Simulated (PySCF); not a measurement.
Results of a calculation; reference values are marked as such.
**C2H10GeNSi**

The system: C2H10GeNSi, a small molecule (built as: C site whose three back bonds go to CH2SiH3, GeH3, H; end group NH); neutral, doublet. The structure, one conformer, was relaxed in the gas phase by PBE0-D3(BJ)/def2-SVP. No frequency run checks that it is a minimum.

SMILES: [NH][CH]([GeH3])C[SiH3]

```
atom   x (Å)   y (Å)   z (Å)
  C1  -0.319  -0.240   0.446
  C2   0.001   0.382  -0.916
 Si3  -0.062  -0.874  -2.334
 Ge4  -0.201   1.140   1.913
  N5   0.499  -1.276   0.925
  H6  -1.382  -0.545   0.498
  H7  -0.710   1.193  -1.149
  H8   1.004   0.846  -0.905
  H9   0.160  -0.183  -3.642
 H10  -1.399  -1.542  -2.356
 H11   0.996  -1.915  -2.160
 H12  -0.713   0.561   3.239
 H13  -1.055   2.357   1.494
 H14   1.273   1.565   2.041
 H15   1.442  -1.134   0.534
```

EPR values by unrestricted B3LYP, IGLO-III on C N Si, def2-TZVP-core on Ge, pcH-1 on H (-core: s and p functions uncontracted, three tight s functions added).

Question: Predict g and the largest hyperfine couplings. Where does the spin sit?

Answer: g = 2.0006, 2.0030, 2.0064. The spin sits on N5 (87 %, bonded to 1 C + 1 H) by Mulliken populations.
```json
{"atom": "N5", "isotope": "14N", "isotropic (MHz)": "27.4", "dipolar, principal values (MHz)": "-37.7, -37.0, 74.7"}
{"atom": "H15", "isotope": "1H", "isotropic (MHz)": "-52.0", "dipolar, principal values (MHz)": "-44.9, -6.9, 51.8"}
{"atom": "Ge4", "isotope": "73Ge", "isotropic (MHz)": "-81.7", "dipolar, principal values (MHz)": "-14.2, 6.5, 7.7"}
{"atom": "H13", "isotope": "1H", "isotropic (MHz)": "68.8", "dipolar, principal values (MHz)": "-2.3, -0.2, 2.5"}
{"atom": "H6", "isotope": "1H", "isotropic (MHz)": "59.1", "dipolar, principal values (MHz)": "-5.2, -4.1, 9.3"}
{"atom": "C1", "isotope": "13C", "isotropic (MHz)": "-27.6", "dipolar, principal values (MHz)": "-7.4, -0.2, 7.6"}
```

Question: How do the isotropic couplings move with BHandHLYP?

Answer: N5 27.4 to 40.1 MHz, H15 -52.0 to -64.5 MHz, Ge4 -81.7 to -76.0 MHz, H13 68.8 to 61.2 MHz.

Hyperfine couplings lack scalar relativity, which matters from Cu on.

The 2 runs behind this took 6.7 min in all, one thread each of Arm Neoverse V2 on a shared host, launched as `OMP_NUM_THREADS=1 python cluster_run.py task.json out`.
